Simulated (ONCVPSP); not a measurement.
Building the ONCV potential for bismuth (PBE, scalar-relativistic).

```json
{
  "Element": "Bi",
  "Generator": "ONCVPSP 4.0.1",
  "Type": "optimised norm-conserving Vanderbilt (ONCV)",
  "Functional": "PBE",
  "Relativity": "scalar-relativistic",
  "Frozen core": "[Xe] 4f14 5d10",
  "Valence charge": "5",
  "Reference configuration": "6s2 6p3",
  "Partial waves": "6s: rc 1.55 bohr, ncon 5, nbas 8, qcut 5.1 1/bohr, 2 projectors, debl 3 Ha; 6p: rc 2.20 bohr, ncon 4, nbas 8, qcut 3.4 1/bohr, 1 projector; d scattering state at 0.05 Ha: rc 2.05 bohr, ncon 4, nbas 9, qcut 5.2 1/bohr, 2 projectors, debl 4 Ha",
  "Local potential": "polynomial inside 1.50 bohr (lpopt 4, dvloc0 1 Ha)",
  "Core correction": "Teter function, fcfact 3.5, rcfact 1.45"
}
```

All-electron outer shells of the reference configuration (PBE, scalar-relativistic, ld1.x):

```
shell  level (eV)  outermost node (bohr)  outermost maximum (bohr)
   5p      -95.86                   0.48                      0.86
   5d      -27.08                   0.51                      1.03
   6s      -14.48                   0.98                      1.88
   6p       -4.57                   1.14                      2.44
```

**Question.** Does the generator finish with these settings?

**Answer.** No. ONCVPSP 4.0.1 stopped with "optimize: ERROR ps0norm > uunorm, code will stop": the continuity conditions at rc already need more norm inside rc than the all-electron wave has, so norm conservation cannot be met. It happened in the s channel.

Time and hardware: the ONCVPSP run behind this lasted 0.41 s of wall time on one thread (processor not recorded).
